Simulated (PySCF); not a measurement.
# Computed structure and properties of [Sm(MeCN)]2+

System: [Sm(MeCN)]2+ (singlet in the valence; each metal's 4f electrons, 6 of them, lie in its core potential, out of spins and levels); start: template (C3v). Method: PySCF 2.14.0, RKS PBE0, Sm lcecp-0-SVP with ECP52, N def2-SVP, C def2-SVP, H def2-SVP; non-relativistic Hamiltonian with scalar-relativistic core potentials where named; density fitting; no spin-orbit coupling.

Input of the relaxation:

```python
mol = gto.M(atom='''
Sm     0.00001     0.00000    -0.85967
N     -0.00003    -0.00000     1.85783
C     -0.00005    -0.00000     3.01783
C     -0.00007    -0.00000     4.47783
H     -1.02775     0.00001     4.84112
H      0.51376    -0.89000     4.84114
H      0.51377     0.88999     4.84114''',
    basis={'Sm': 'lcecp-0-SVP', 'N': 'def2-SVP', 'C': 'def2-SVP', 'H': 'def2-SVP'},
    ecp={'Sm': 'lcecp-0-SVP'},
    charge=2, spin=0)
mf = dft.RKS(mol, xc='PBE0')
mf.grids.atom_grid = (50, 194)  # f atoms: unpruned, at least (60, 302)
mf = mf.density_fit()  # fitting sets: Sm AutoAux, N def2-universal-JKFIT, C def2-universal-JKFIT, H def2-universal-JKFIT
mf.conv_tol = 1e-08; mf.max_cycle = 55
mf.kernel(dm0)  # dm0: converged density of the start geometry
# quasi-Newton relaxation in Cartesian coordinates to a largest gradient under 0.00045 Eh/bohr, steps kept in the point group
```

Run from Python with OMP_NUM_THREADS=2; the lines above give its settings. Where DIIS fails, smearing, a level shift and second-order steps follow.
It took 16 s on 2 threads of Intel(R) Xeon(R) Platinum 8488C (Sapphire Rapids), on a shared host, from the converged density of the start.

Course of the relaxation:

| step | energy above end (eV) | largest force component within the symmetry (eV/Å) |
| --- | --- | --- |
| 0 | 0.1803 | 1.114 |
| 1 | 0.0997 | 0.921 |
| 2 | 0.0109 | 0.905 |
| 3 | 0.0019 | 0.607 |
| 4 | 0.0001 | 0.110 |
| 5 | 0.0000 | 0.014 |
| 6 | 0.0000 | 0.003 |

Relaxed geometry (C3v):

```xyz
7

Sm    0.0000    0.0000   -0.6316
N     0.0000    0.0000    1.8304
C    -0.0001    0.0000    2.9936
C    -0.0001    0.0000    4.4286
H    -1.0390    0.0000    4.7987
H     0.5194   -0.8997    4.7987
H     0.5194    0.8997    4.7987
```

| contact | Å |
| --- | --- |
| Sm1–N2 (MeCN) | 2.462 |

On the finer grid (75, 302):

```yaml
HOMO: not given (4f levels lie in the core)
LUMO: not given (4f levels lie in the core)
Dipole_about_the_centre_of_mass: 1.98 D
Set_of_Mulliken_populations_of_Sm1_outside_the_core_potential: s 2.06, p 6.04, d 0.18, f 0.01
D3_BJ_dispersion_energy_not_in_the_energies: -0.147 eV
```

```tsv
atom	Mulliken (e)	Löwdin (e)	spin (e)
Sm1	1.72	1.62	0.00
N2	-0.26	-0.16	0.00
C3	0.04	0.24	0.00
C4	-0.02	-0.05	0.00
H5	0.17	0.12	0.00
H6	0.17	0.12	0.00
H7	0.17	0.12	0.00
```

The 4f levels lie in the core potential and are missing. Their spin isn't counted.

A rough frequency check found all modes real, so this is a minimum.

Taking off one MeCN (charge 0, singlet; the rest: singlet) in vacuum, both parts rigid, costs 3.09 eV; the small basis without counterpoise inflates it. Parting with an electron moved from the ligand to the metal can be far cheaper, even downhill.

Rigid scan of MeCN along the line from its metal:

```csv
distance to N2 (Å),energy (eV)
2.16,0.486
2.26,0.187
2.36,0.041
2.46,0.000
2.56,0.031
2.66,0.110
2.86,0.343
```

One start shape was tried, so this needn't be the lowest isomer.

An lcecp potential fixes the number of 4f electrons, so in runs with it no electron can move into or out of that shell.
